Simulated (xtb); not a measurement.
Here is a job for xtb.
```
$ xtb mol.xyz --gfn 1 --chrg 1 --uhf 1 --json

# file mol.xyz
2

As    -0.00000000    -0.00000000    -1.04699221
As     0.00000000     0.00000000     1.04699221
```

What does this run give for the total energy?


The total energy is -4.0804 Eh.
